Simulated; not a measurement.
Compare A (`[SiH3]/N=[C]1/[CH2][GeH2]1`) with its isomer B (`[SiH3]N=C=[CH][GeH3]`).

Isolated molecules relaxed with PBE0-D4/def2-TZVP; ΔE leaves out vibrations. CCSD(T)/CBS adds triple-zeta CCSD(T) − MP2 to the extrapolated MP2 energy (def2 sets, frozen cores). Functionals use def2-TZVPP. B3LYP here is the variant with VWN-RPA as its local correlation; programs differ in this. For Ge outer-core shells are correlated without core-valence functions, which leaves a few kJ/mol of doubt a bond. Scalar relativity is left out up to krypton.

(1) Which is lower in electronic energy at CCSD(T)/CBS, and by how much? (Best estimate.)

(2) Give E(B) − E(A) in kJ/mol with HF/def2-TZVPP, PBE0-D4, CCSD/def2-TZVPP, CCSD(T)/def2-TZVPP, B3LYP, B3LYP-D4, r2SCAN-D4. (An estimate is asked.)

Largest T1 diagnostic: 0.014.

Results:

(1) The program gave: B, by 97.0 kJ/mol.

(2) The program gave: HF/def2-TZVPP -155.0, PBE0-D4 -98.8, CCSD/def2-TZVPP -110.4, CCSD(T)/def2-TZVPP -104.3, B3LYP -116.9, B3LYP-D4 -113.4, r2SCAN-D4 -105.0. None reverses the order clearly.

From PBE to PBE0 (25 % exact exchange), in def2-TZVPP and without D4, E(B) − E(A) moves by −7.4 kJ/mol. In def2-TZVPP, CCSD(T) changes the Hartree–Fock value by +50.7 kJ/mol (the triples alone add +6.1 kJ/mol) and MP2 changes it by +49.9 kJ/mol.

Wall times of runs on species here (12 atoms): PBE0-D4/def2-TZVPP single point (2 runs), 2.7 to 4.9 s each; r2SCAN-D4/def2-TZVPP single point (2 runs), 3.2 to 7.5 s each; PBE0-D4/def2-TZVP relaxation (2 runs), 46 to 65 s each; CCSD(T)/def2-TZVPP single point (2 runs), 96 s to 6.9 min each. They ran on 4 threads of Arm Neoverse V1 or Intel Xeon 6975P-C. The hosts were shared, so the times are rough. The program was a development build.
